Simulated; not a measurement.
PBE against PBE0 for VO. Each level is taken at its own relaxed geometries (where no basis is named, def2-TZVP; DFT functionals carry a dispersion term only where D3 is named; B3LYP without a tag has the VWN-RPA local term).

The structure compared is the lowest at PBE0 among those that both levels reach and that pass the checks made (modes over 15 cm⁻¹, clear bonding, no singlet with degenerate open orbitals and, where defined, T1 under 0.022 for singlets or 0.03 for open shells and <S²> within 0.1 of the pure value). Its geometry at PBE0:

```xyz
2

V     -0.0053     0.0122    -0.7837
O      0.0053    -0.0122     0.7837
```
Charge 0, spin multiplicity 4.

```tsv
quantity	B3LYP/6-31G*	PBE	r2SCAN	B3LYP (VWN5)	PBE0	PBE − PBE0
sextet above quartet (kcal/mol)	68.6	77.6	65.4	63.3	60.8	+16.8
mean O–V bond of the quartet (Å)	1.571	1.584	1.581	1.580	1.568	+0.017
highest mode of the quartet (cm⁻¹)	1106	1029	1036	1048	1070	-41
```

Energy differences are electronic, without zero-point terms. Open shells are unrestricted. Multiplicity 2 is left out (<S²> = 1.775 at PBE0). The multiplicity alone is fixed; the levels may sit in different spatial states. CCSD(T) was run as well and its T1 diagnostic is 0.054 or more at all its ends: a warning sign that the checks above can't see in DFT.

PBE0 is itself an approximate functional, so these are differences between two approximations. Differences are taken before rounding.
Like structures have the same bonds, angles within 12° and torsions within 30°; open shells and d-metal species must also agree within 0.045 Å and 12 % in the top mode, and such a diatomic may not be both longer by over 0.015 Å and stiffer by over 3 % at one level, to screen out the grossest mismatches of electronic state.
Bonds are judged by distance (1.2 times the sum of covalent radii, 1.32 for bridging hydrogen, 1.5 where pieces are held stiffly; atoms across a flat four-ring of two O, N, S or halogen bridges, and doubly bridged s-block atoms, are not joined).
